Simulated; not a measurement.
CH₃CuOSi⁻, that is Cu(CO)(SiH3) with one electron more. The state is a doublet with charge -1. Geometry B3LYP-D4/def2-SVP, that of the neutral singlet; atoms count from 1.

```xyz
7

Cu   -0.773    0.075    0.420
C    -2.413    0.253    1.351
O    -3.387    0.365    1.915
Si    1.247   -0.133   -0.702
H     1.252    0.500   -2.066
H     1.668   -1.557   -0.938
H     2.407    0.496    0.019
```

The highest occupied level of the charge -1 doublet lies above zero (up to 1.14 eV). By energy differences its removal costs 0.71 eV (vertical, to the charge 0 singlet, at PBE0-D4/def2-TZVPD); a positive level beside a positive removal energy at the same level points to self-interaction error.

**Question.** Estimate the Mulliken populations from the PBE0/def2-TZVPD orbitals of the program.

**Answer.** 
```tsv
atom	charge (e)	spin (α − β)	d electrons
Cu1	-1.06	0.34	9.76
C2	0.22	0.51	–
O3	-0.28	0.18	–
Si4	0.35	-0.06	–
H5	-0.08	0.01	–
H6	-0.08	0.01	–
H7	-0.08	0.00	–
```
Mulliken values and Mayer orders depend strongly on the basis. With diffuse functions, as here, like atoms can get unlike values, and bond orders can come out too low or too high.

**Question.** Where does the spin sit?

**Answer.** Summed by element: Cu 0.34, C 0.51, O 0.18, Si -0.06, H 0.03, of 1 unpaired in all. Largest on single atoms: C2 0.51, Cu1 0.34, O3 0.18.

**Question.** And the Mayer bond orders between bonded heavy atoms (over 0.3)?

**Answer.** Cu1–C2 0.97 (1.89 Å); Cu1–Si4 0.75 (2.32 Å); C2–O3 2.09 (1.13 Å).
